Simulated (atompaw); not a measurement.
Tl (Z = 81): PAW (atompaw) pseudisation with PBEsol, scalar-relativistic reference atom.

atompaw 4.2.0.5 input, output lines left out:

```
Tl 81
GGA-PBESOL scalarrelativistic loggrid 2001 logderivrange -12 5 426
6 6 5 4 0 0
6 1 1
0 0 0
c
c
c
c
v
v
c
c
c
v
v
c
c
v
c
2
1.50 1.10 1.40 0.80
n
n
y
-0.55
n
custom polynom2 7 10 vanderbiltortho gaussian
3 -0.5 troulliermartins
1.20
1.50
1.10
1.45
1.50
1.50
```

All-electron outer shells of the reference configuration (PBEsol, scalar-relativistic, ld1.x):

```tsv
shell	level (eV)	outermost node (bohr)	outermost maximum (bohr)
4d	-374.85	0.19	0.39
5s	-131.04	0.46	0.80
4f	-114.08	–	0.36
5p	-76.09	0.50	0.90
5d	-15.48	0.53	1.11
6s	-9.60	1.04	2.08
6p	-2.36	1.23	2.91
```

(1) Estimate the cutoffs (Ry, on a coarse ladder) from which the occupation-weighted sum of valence levels, in a spherical-Bessel basis at the reference potential, stays within 10 and 1 mRy of its value at 400 Ry.

(2) What does a ghost test show?

(3) Is the overlap operator S = 1 + Σ q|β⟩⟨β| positive definite (Bessel basis up to 400 Ry)?

(4) Which valence shell sets the plane-wave cutoff?

Answers

(1) 300 Ry and over 300 Ry.

(2) No extra level below or beside the all-electron valence levels (s, p, d, f tested).

(3) Yes: its lowest eigenvalue is 0.23 (s channel).

(4) 5p: its level needs over 300 Ry to come within 1 mRy, against 230 Ry for 5d.

Run time: the atompaw run behind this took 10 s of wall time on one thread (processor not recorded).
